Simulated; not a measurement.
Results of a calculation; reference values are marked as such.
Question: The table gives one normalised radial function P(r) = r R(r) of Fm2+ in [Rn] 5f12 (r in bohr). Level of theory: scalar-relativistic Kohn-Sham, Slater X-alpha with alpha = 0.995, spin-polarised, spherical densities, finite nucleus; open shells are filled with parallel spins first (spin-orbit coupling, left out, can overturn this in heavy ions); Fermi nuclear charge, rms radius 5.89 fm (estimated from 0.836 A^(1/3) + 0.57 fm) (a radial shooting solver on a logarithmic mesh with Libxc functionals).

r	P
0.0005814	0.0013
0.0007817	0.0021
0.001043	0.0033
0.001402	0.0053
0.00187	0.0083
0.002513	0.0131
0.003352	0.0202
0.004507	0.0312
0.006011	0.0470
0.008082	0.0697
0.01078	0.0987
0.01449	0.1335
0.01933	0.1651
0.02599	0.1794
0.03466	0.1523
0.0466	0.0601
0.06216	-0.0854
0.08357	-0.2218
0.1115	-0.2184
0.1499	-0.0004
0.1999	0.2780
0.2687	0.2920
0.3584	-0.0871
0.4819	-0.4738
0.6427	-0.3186
0.8641	0.3285
1.152	0.8550
1.549	0.9105
2.067	0.6098
2.779	0.2615
3.706	0.0707
4.982	0.0100

Which n and l does it have? It may be an empty orbital.

Answer: n = 6, l = 1: the number of nodes gives n - l - 1 = 4, the rise at small r (about r^(l+1), flatter next to the nucleus through relativity) gives l, and the extent must fit the shell. The curve is that of 6p down; the table hardly tells the two spins apart. 6p down: eigenvalue -43.632 eV, 4 radial nodes at r = 0.0530, 0.150, 0.340, 0.753 bohr, <r> = 1.56 bohr, 90 % of the charge inside 2.25 bohr.

Run time: the calculation behind this took 0.45 s of wall time on one thread (processor not recorded).
